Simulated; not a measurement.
Db11+, configuration [Rn] 5f8. Method: scalar-relativistic Kohn-Sham, LB94 model potential, spin-polarised, spherical densities, finite nucleus; open shells are filled with parallel spins first (spin-orbit coupling, left out, can overturn this in heavy ions); Fermi nuclear charge, rms radius 5.96 fm (estimated from 0.836 A^(1/3) + 0.57 fm); computed with a radial shooting solver on a logarithmic mesh with Libxc functionals.

Radial electron density D(r) = 4 pi r^2 rho(r):

```
   r/bohr * D(r) (the largest magnitude, 211, reaches the edge; | marks zero)
0.0007295 |       *
 0.000973 |           *
 0.001287 |               *
 0.001717 |                    *
  0.00229 |                          *
  0.00303 |                                *
 0.004042 |                                     *
 0.005348 |                                        *
 0.007132 |                                        *
 0.009437 |                                      *
  0.01259 |                                   *
  0.01665 |                                    *
  0.02221 |                                            *
  0.02963 |                                                     *
   0.0392 |                                                      *
  0.05228 |                                              *
  0.06917 |                                             *
  0.09226 |                                                      *
   0.1221 |                                                *
   0.1628 |                                    *
   0.2154 |                                        *
   0.2873 |                                   *
   0.3832 |                  *
   0.5071 |               *
   0.6763 |            *
   0.8948 |      *
    1.193 |   *
    1.579 |*
    2.106 *
    2.787 *
```

D(r) has 4 maxima, at r = 0.00633, 0.0345, 0.0992, 0.235 bohr, and minima at 0.0137, 0.0614, 0.171 bohr, inside which lie 1.79, 10.67, 30.29 electrons.

Run time: the calculation behind this needed 0.45 s on one thread (processor not recorded).
